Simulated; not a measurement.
`BOC#N` + `N[SiH](F)F` → `BN[SiH](F)F` + `N#CO` at 500 K and 1 bar (ligand exchange at a B–O bond).

Gas-phase electronic energies from the program, PBE0-D4/def2-TZVP geometries. CCSD(T)/CBS adds triple-zeta CCSD(T) − MP2 to the extrapolated MP2 energy (def2 sets, frozen cores). This one scheme is used for every species. Each species was taken in one conformer, which may not be the lowest.

```json
{"species": "`BOC#N`", "CCSD(T)/CBS energy (Eh)": "-193.90056", "H − E (kJ/mol)": "118.5", "S (J/(mol·K))": "310.8"}
{"species": "`N[SiH](F)F`", "CCSD(T)/CBS energy (Eh)": "-545.34917", "H − E (kJ/mol)": "143.1", "S (J/(mol·K))": "355.2"}
{"species": "`BN[SiH](F)F`", "CCSD(T)/CBS energy (Eh)": "-570.77155", "H − E (kJ/mol)": "183.8", "S (J/(mol·K))": "394.2"}
{"species": "`N#CO`", "CCSD(T)/CBS energy (Eh)": "-168.48100", "H − E (kJ/mol)": "78.6", "S (J/(mol·K))": "266.9"}
```

H − E and S are ideal-gas, rigid-rotor, harmonic terms from PBE0-D4/def2-TZVP, for one conformer and one mirror image of each species. 1 Eh = 2625.50 kJ/mol, R = 8.31446 J/(mol·K).

Question: By hand: ΔE, ΔH, ΔS and ΔG.

Answer: ΔE = (-570.77155) + (-168.48100) − (-193.90056) − (-545.34917) = -0.00282 Eh = -7.4 kJ/mol. Δ(H − E) = 183.8 + 78.6 − 118.5 − 143.1 = 0.8, so ΔH = -6.6 kJ/mol. ΔS = 394.2 + 266.9 − 310.8 − 355.2 = -4.9 J/(mol·K). ΔG = -6.6 − 500 × (-4.9)/1000 = -4.1 kJ/mol.

Question: By hand: the equilibrium constant, and the temperature at which ΔG would vanish if ΔH and ΔS stayed fixed.

Answer: log₁₀ K = −ΔG/(RT ln 10) = 0.4. ΔG = 0 at ΔH/ΔS = 1347 K, though so small a ΔH makes that figure unsure.

TΔS isn't small against ΔH here. The sign of ΔG lies within the doubt. A doubt of 5 kJ/mol in ΔE shifts log₁₀ K by 0.5 here. Other conformers and mirror images would add mixing entropy, several J/(mol·K) or more a flexible species. Modes under 60 cm⁻¹, often nearly free rotors, make the harmonic entropy too high. These are equilibria of isolated gas molecules and say nothing of rates. Largest T1 diagnostic: 0.016 (customary marks: 0.02 for closed shells, 0.045 for open ones).

Wall times of runs on species here (4 to 9 atoms): PBE0-D4/def2-TZVP relaxation (4 runs), 15 to 32 s each; PBE0-D4/def2-TZVP vibrational analysis (4 runs), 22 s to 2.2 min each. They ran on 2 threads of various AMD EPYC, Arm Neoverse and Intel Xeon processors. The hosts were shared, so the times are rough. The program was a development build.
